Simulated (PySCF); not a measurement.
Someone meant to run CASSCF(7,8)/def2-SVP run with PySCF on silver atom (Ag), doublet (core potentials on Ag).

The PySCF input:
```python
from pyscf import gto, scf, mcscf
import numpy

mol = gto.Mole()
mol.atom = '''
    Ag    0.00000000    0.00000000    0.00000000
'''
mol.basis = 'def2-svp'
mol.ecp = {'Ag': 'def2-svp'}
mol.spin = 1
mol.verbose = 4
mol.build()

mf = scf.ROHF(mol)
mf.kernel()
mc = mcscf.CASSCF(mf, 8, 7)
mc.fix_spin_(ss=0.75)
mc.max_cycle_macro = 1
mc.kernel()
occ = numpy.linalg.eigvalsh(mc.fcisolver.make_rdm1(mc.ci, mc.ncas, mc.nelecas))[::-1]
ss = mc.fcisolver.spin_square(mc.ci, mc.ncas, mc.nelecas)[0]
print('natural occupations', occ.round(4), ' <S^2>', round(ss, 4))
```

It wrote (shortened):

```
max_cycle_macro = 1
max_cycle_micro = 4
conv_tol = 1e-07
conv_tol_grad = None
orbital rotation max_stepsize = 0.02
orbital rotation threshold for CI restart = 0.01
augmented hessian ah_max_cycle = 30
augmented hessian ah_conv_tol = 1e-12
augmented hessian ah_linear dependence = 1e-14
augmented hessian ah_level shift = 1e-08
augmented hessian ah_start_tol = 2.5
augmented hessian ah_start_cycle = 3
augmented hessian ah_grad_trust_region = 3
kf_trust_region = 3
kf_interval = 4
ci_response_space = 4
ci_grad_trust_region = 3
with_dep4 0
natorb = False
canonicalization = True
sorting_mo_energy = False
ao2mo_level = 2
internal_rotation = False
******** <class 'pyscf.fci.addons.SpinPenaltyFCISolver'> ********
max. cycles = 50
conv_tol = 1e-08
davidson only = True
linear dependence = 1e-12
level shift = 0.001
max iter space = 12
nroots = 1
pspace_size = 400
spin = None
CASCI E = -146.084361399341  S^2 = 0.7500000
Set conv_tol_grad to 0.000316228
macro iter   1 ( 21 JK    4 micro), CASSCF E = -146.087230456681  dE = -2.86905734e-03  S^2 = 0.7500000
               |grad[o]|=0.00211  |grad[c]|=0.00842  |ddm|=0.00541  |maxRot[o]|=0.312
1-step CASSCF not converged,   1 macro ( 21 JK   4 micro) steps
CASSCF canonicalization
Density matrix diagonal elements [1.99773444e+00 1.99782915e+00 1.99800703e+00 9.96060810e-01
 1.96648272e-03 2.84863830e-03 5.09304895e-03 4.60398354e-04]
CASSCF energy = -146.087230456681
CASCI E = -146.087230456681  E(CI) = -15.0111422580808  S^2 = 0.7500000
natural occupations [1.9980e+00 1.9979e+00 1.9977e+00 9.9600e-01 5.2000e-03 2.8000e-03
 1.9000e-03 5.0000e-04]  <S^2> 0.75
```

### Question
Find the mistake and give the fix.

### Answer
max_cycle_macro is too small. The run doesn't converge: `1-step CASSCF not converged,   1 macro ( 21 JK   4 micro) steps`. Mend: leave the default.
```diff
 mc.fix_spin_(ss=0.75)
-mc.max_cycle_macro = 1
 mc.kernel()
```
The mended run converges to -146.13354 Eh.
